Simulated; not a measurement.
# Reading a saddle point

A first-order saddle point of C2H8OSi, closed shell, PBE0-D4/def2-TZVP, with one imaginary mode of 360i cm⁻¹:

```xyz
12
angstrom
Si -0.3276 1.1723 0.3534
O -0.4975 -0.7190 0.1840
C 0.4568 -1.6670 0.6726
C -0.2537 1.3725 -1.3808
H -0.3831 -0.4388 -0.8216
H -1.5416 1.4439 1.1596
H 0.8961 1.2022 1.1999
H 0.3561 -1.7171 1.7552
H 1.4737 -1.3620 0.4133
H 0.2354 -2.6425 0.2405
H -1.1129 1.7509 -1.9259
H 0.6985 1.6047 -1.8500
```

Computed with an electronic-structure code (basis: def2-TZVPP and def2-QZVPP); correlated methods freeze the cores. Extrapolation: Hartree–Fock as exp(−7.88 √X), correlation as X^−2.97.

(1) Which contacts change along the imaginary mode, and what lies on either side? (Judge from chemistry; the calculation decides.)

(2) Which side is lower, and how far does the saddle lie above each? (An estimate is asked for; the value comes from the calculation.)

T1 diagnostic: at most 0.014.

Results:

(1) Computed: The step is C₂H₈OSi (CO[SiH2]C) → CH₄Si ([CH2][SiH2]) + CH₄O ([CH3][OH]) (still joined by a long Si–O bond), with the molecules in contact on both sides. Shortening one way: O2–H5; lengthening the same way: Si1–O2, C4–H5.
```tsv
pair	one side (Å)	saddle (Å)	other side (Å)
O2–H5	3.21	1.05	0.97
Si1–O2	1.65	1.91	2.12
C4–H5	1.09	1.90	2.60
```

(2) By the calculation: The side with Si1–O2, C4–H5 short is lower by 3.015 eV; the saddle lies 3.112 eV above it and 0.097 eV above the other (CCSD(T) at an estimated basis limit (MP2 extrapolated from triple and quadruple zeta, plus CCSD(T) − MP2 in triple zeta); electronic energies).

Labels in which every atom is bracketed show which atoms are joined, not bond orders.

For scale, one of the runs: CCSD(T)/def2-TZVPP, 247 basis functions, launched by `dft run in.yaml --threads 4 --pin off --events-out ev --progress --plain --max-ram 9574MiB`. Hardware: 4 CPU threads of an Arm Neoverse V2, shared host. Wall time 98 s; peak host memory 5.1 GiB.
